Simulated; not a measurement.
Values are calculated unless marked as measured or tabulated.
Question: Lv25+, 91 electrons, occupied as [Xe] 4f14 5d(3/2: 4, 5/2: 5) 5f(5/2: 6, 7/2: 6) 6s2 (not the ground configuration). Code: a radial shooting solver on a logarithmic mesh with Libxc functionals. Model: Dirac Kohn-Sham, BLYP, spin-unpolarised, spherical densities, finite nucleus; Fermi nuclear charge, rms radius 6.12 fm (estimated from 0.836 A^(1/3) + 0.57 fm). Some entries of the table are withheld. Estimate them.

orbital,occ.,eigenvalue (hartree),<1/r> (bohr^-1),r(max) (bohr)
1s1/2,2,-7776.293,204.4,0.004763
2s1/2,2,-1626.399,(1),0.03223
2p1/2,2,-1592.453,57.03,0.02032
2p3/2,4,-1102.813,30.01,0.03314
3s1/2,2,-455.5254,19.23,0.09349
3p1/2,2,-437.4711,19.47,(2)
3p3/2,4,-318.2621,12.29,(3)
3d3/2,4,(4),12.19,(5)
3d5/2,6,(6),11.22,(7)
4s1/2,2,-147.8209,8.130,0.2073
4p1/2,2,-138.6370,8.112,0.2011
4p3/2,4,-104.1642,5.684,0.2457
4d3/2,4,-89.59920,5.519,0.2316
4d5/2,6,-84.25436,5.169,0.2427
4f5/2,6,(8),4.963,0.1971
4f7/2,8,(9),4.833,0.2018
5s1/2,2,-55.00572,3.793,0.4099
5p1/2,2,-50.74545,3.714,0.4114
5p3/2,4,-40.32480,2.788,0.4918
5d3/2,4,-33.96985,2.611,0.5030
5d5/2,5,-32.47658,2.474,0.5240
6s1/2,2,-25.83934,1.902,0.7669
5f5/2,6,-24.73521,2.205,0.5429
5f7/2,6,-24.36070,2.158,0.5528

Answer: 
(1) 2s1/2 <1/r> (bohr^-1): 55.61
(2) 3p1/2 r(max) (bohr): 0.08443
(3) 3p3/2 r(max) (bohr): 0.1091
(4) 3d3/2 eigenvalue (hartree): -288.5792
(5) 3d3/2 r(max) (bohr): 0.08216
(6) 3d5/2 eigenvalue (hartree): -269.1995
(7) 3d5/2 r(max) (bohr): 0.08804
(8) 4f5/2 eigenvalue (hartree): -65.20972
(9) 4f7/2 eigenvalue (hartree): -63.61342

Time and hardware: the calculation behind this took 0.16 s of wall time on one thread (processor not recorded).
